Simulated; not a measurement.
Geometry optimisation, DFT PBE, scalar-relativistic, plane waves, PAW.

The input (input.yaml):

```yaml
crystal:
  lattice:
    - [7.67918, 0.0, 0.0]
    - [0.0, 7.67918, 0.0]
    - [0.0, 0.0, 19.79802]
  atoms:
    - { symbol: H, position: [0.40939201, 0.0, 0.0505101] }
    - { symbol: H, position: [0.09060797, 0.0, 0.0505101] }
    - { symbol: H, position: [0.90939198, 0.0, 0.0505101] }
    - { symbol: H, position: [0.59060795, 0.0, 0.0505101] }
    - { symbol: H, position: [0.40939201, 0.49999998, 0.0505101] }
    - { symbol: H, position: [0.09060797, 0.49999998, 0.0505101] }
    - { symbol: H, position: [0.90939198, 0.49999998, 0.0505101] }
    - { symbol: H, position: [0.59060795, 0.49999998, 0.0505101] }
    - { symbol: Si, position: [0.24999999, 0.0, 0.09422659] }
    - { symbol: Si, position: [0.74999997, 0.0, 0.09422659] }
    - { symbol: Si, position: [0.24999999, 0.49999998, 0.09422659] }
    - { symbol: Si, position: [0.74999997, 0.49999998, 0.09422659] }
    - { symbol: Si, position: [0.24999999, 0.24999999, 0.16279406] }
    - { symbol: Si, position: [0.74999997, 0.24999999, 0.16279406] }
    - { symbol: Si, position: [0.24999999, 0.74999997, 0.16279406] }
    - { symbol: Si, position: [0.74999997, 0.74999997, 0.16279406] }
    - { symbol: Si, position: [0.0, 0.24999999, 0.23136152] }
    - { symbol: Si, position: [0.49999998, 0.24999999, 0.23136152] }
    - { symbol: Si, position: [0.0, 0.74999997, 0.23136152] }
    - { symbol: Si, position: [0.49999998, 0.74999997, 0.23136152] }
    - { symbol: Si, position: [0.0, 0.0, 0.29992898] }
    - { symbol: Si, position: [0.49999998, 0.0, 0.29992898] }
    - { symbol: Si, position: [0.0, 0.49999998, 0.29992898] }
    - { symbol: Si, position: [0.49999998, 0.49999998, 0.29992898] }
    - { symbol: Si, position: [0.24999999, 0.09690689, 0.36344544] }
    - { symbol: Si, position: [0.74999997, 0.09690689, 0.36344544] }
    - { symbol: Si, position: [0.24999999, 0.40309309, 0.36344544] }
    - { symbol: Si, position: [0.74999997, 0.40309309, 0.36344544] }
    - { symbol: F, position: [0.74999997, 0.01920551, 0.44438887] }
    - { symbol: F, position: [0.24999999, 0.48079447, 0.44438887] }
    - { symbol: F, position: [0.74999997, 0.48079447, 0.44438887] }
    - { symbol: Br, position: [0.47527546, 0.49123585, 0.47267453] }
basis:
  ecutwfc: 420.0
kpoints:
  mp_grid: { grid: [2, 2, 1] }
hamiltonian:
  xc: pbe
  pseudopotentials: { kind: paw, paw: { folder: soft_1 } }
scf:
  occupations: { method: gaussian, width: 0.05 }
  lower_state_search: "off"
relax:
  f_tol: 0.03
  max_steps: 60
  adjacent_minimum: "off"
  constraints: [{ sites: [0, 1, 2, 3, 4, 5, 6, 7, 8, 9, 10, 11] }]
```

Run as:

```bash
$ dft run input.yaml --threads 2 --pin off --max-ram 5120MiB --backend cpu --events-out ev --progress --plain --runs-dir out
```

Question: Where does it end, and by what steps?

Answer: It converged. The force dipped under the threshold on the way, but the program's further checks kept it going. Limits of this set-up: thin slab, slab without dipole correction, open-shell adsorbate without spin. After 28 steps the energy has fallen by 6.905 eV; Br32 moved furthest, 4.23 Å. Parted: F30–Br32 (1.82 → 3.82 Å). Joined: Si25–Br32 (4.10 → 2.25 Å).

| step | energy less start (eV) | largest force component (eV/Å) | accepted |
| --- | --- | --- | --- |
| 0 | 0.0000 | 5.904 | yes |
| 1 | -1.5359 | 3.412 | yes |
| 2 | -2.4162 | 1.896 | yes |
| 3 | -2.9450 | 2.326 | yes |
| 4 | -3.3720 | 2.121 | yes |
| 5 | -3.6813 | 1.539 | yes |
| 6 | -3.9843 | 0.753 | yes |
| 7 | -4.2244 | 0.619 | yes |
| 8 | -4.4162 | 0.522 | yes |
| 9 | -4.5735 | 0.439 | yes |
| 10 | -4.6935 | 0.388 | yes |
| 11 | -4.8101 | 0.378 | yes |
| 12 | -4.9433 | 0.426 | yes |
| 13 | -5.1083 | 0.508 | yes |
| 14 | -5.3043 | 0.602 | yes |
| 15 | -5.5330 | 0.667 | yes |
| 16 | -5.7677 | 0.662 | yes |
| 17 | -6.0027 | 0.607 | yes |
| 18 | -6.1728 | 0.524 | yes |
| 19 | -6.3223 | 0.468 | yes |
| 20 | -6.4442 | 0.450 | yes |
| 21 | -6.5648 | 0.342 | yes |
| 22 | -6.6651 | 0.279 | yes |
| 23 | -6.7494 | 0.219 | yes |
| 24 | -6.8164 | 0.165 | yes |
| 25 | -6.8639 | 0.102 | yes |
| 26 | -6.8944 | 0.052 | yes |
| 27 | -6.9049 | 0.016 | yes |
| 28 | -6.9049 | 0.024 | yes |

```xyz
32
Lattice="7.6792 0.0000 0.0000 0.0000 7.6792 0.0000 0.0000 0.0000 19.7980" Properties=species:S:1:pos:R:3
H 3.144 0.000 1.000
H 0.696 0.000 1.000
H 6.983 0.000 1.000
H 4.535 0.000 1.000
H 3.144 3.840 1.000
H 0.696 3.840 1.000
H 6.983 3.840 1.000
H 4.535 3.840 1.000
Si 1.920 0.000 1.865
Si 5.759 0.000 1.865
Si 1.920 3.840 1.865
Si 5.759 3.840 1.865
Si 1.920 1.919 3.173
Si 5.760 1.921 3.170
Si 1.920 5.759 3.267
Si 5.759 5.758 3.270
Si -0.002 1.917 4.502
Si 3.842 1.917 4.502
Si 0.002 5.755 4.673
Si 3.837 5.755 4.673
Si 0.000 0.067 5.960
Si 3.839 0.067 5.960
Si -0.001 3.766 5.968
Si 3.841 3.765 5.967
Si 1.919 0.693 7.172
Si 5.759 0.697 7.171
Si 1.920 3.122 7.168
Si 5.759 3.129 7.172
F 5.770 0.140 8.696
F 1.923 3.688 8.690
F 5.760 3.687 8.697
Br 1.914 -0.090 9.276
```

Run time: 5.1 min on 2 threads of Arm Neoverse V2, with other jobs on the host, peak memory 1.6 GiB.
